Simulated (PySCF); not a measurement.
B3LYP has the VWN-RPA correlation part, as in Gaussian. Delta-SCF ions had no search for a lower state. Excitations are Tamm–Dancoff values on a coarser integration grid. The basis has no diffuse functions, so Rydberg states are missing or too high.

**C30H21BN2 with the pieces (SMILES) c1ccc(N2c3ccccc3B3c4ccccc4N(c4ccccc4)c4cccc2c43)cc1 (charge 0, multiplicity 1)**

All values below come from B3LYP-D3(BJ)/def2-SVP (PySCF).

```
Property                                                    Value
-------------------------------------------  --------------------
HOMO                                                     -5.00 eV
dipole moment                                              2.43 D
LUMO                                                     -1.36 eV
HOMO–LUMO gap                                             3.65 eV
S1 excitation (TDA)                                       3.20 eV
S1 oscillator strength                                      0.241
brightest of the four lowest singlets (TDA)               3.20 eV
T1 excitation (TDA)                                       2.66 eV
S1–T1 gap (TDA)                                           0.54 eV
vertical ionisation energy (Delta-SCF)                    6.26 eV
total energy                                        -1289.4948 Ha
cost                                         roughly 5 core-hours
```

```xyz
54

C     -5.7476     2.9794     0.3080
C     -5.2383     2.3914     1.4702
C     -4.1365     1.5365     1.3971
C     -3.5455     1.2692     0.1585
C     -4.0521     1.8543    -1.0046
C     -5.1534     2.7104    -0.9286
N     -2.4093     0.3959     0.0776
C     -2.6369    -0.9823    -0.0412
C     -3.9683    -1.4625    -0.0189
C     -4.2249    -2.8257    -0.0500
C     -3.1711    -3.7489    -0.0946
C     -1.8676    -3.2752    -0.1564
C     -1.5515    -1.8969    -0.1692
B     -0.1198    -1.3207    -0.2812
C      1.1943    -2.0403    -0.6678
C      1.2686    -3.3288    -1.2459
C      2.4724    -3.9545    -1.5403
C      3.6704    -3.2883    -1.2472
C      3.6537    -2.0061    -0.7176
C      2.4250    -1.3537    -0.4559
N      2.4427    -0.0276    -0.0014
C      3.7145     0.5938     0.2367
C      4.3896     1.2308    -0.8089
C      5.6240     1.8384    -0.5697
C      6.1820     1.8109     0.7124
C      5.5035     1.1737     1.7556
C      4.2693     0.5638     1.5185
C      1.2982     0.7573     0.1664
C      1.4181     2.1268     0.4695
C      0.2623     2.8906     0.6112
C     -1.0122     2.3460     0.4758
C     -1.1413     0.9720     0.1978
C      0.0144     0.1584     0.0324
H     -6.6090     3.6487     0.3666
H     -5.7004     2.5996     2.4379
H     -3.7247     1.0689     2.2934
H     -3.5742     1.6325    -1.9606
H     -5.5483     3.1688    -1.8381
H     -4.8019    -0.7657     0.0408
H     -5.2608    -3.1736    -0.0217
H     -3.3728    -4.8223    -0.0817
H     -1.0509    -3.9966    -0.1695
H      0.3399    -3.8417    -1.4950
H      2.4865    -4.9490    -1.9916
H      4.6312    -3.7683    -1.4506
H      4.5965    -1.4993    -0.5216
H      3.9380     1.2426    -1.8027
H      6.1517     2.3355    -1.3869
H      7.1473     2.2873     0.8985
H      5.9363     1.1512     2.7584
H      3.7241     0.0620     2.3200
H      2.3929     2.5950     0.5823
H      0.3589     3.9559     0.8367
H     -1.8870     2.9803     0.5966
```
Charge 0, spin multiplicity 1.
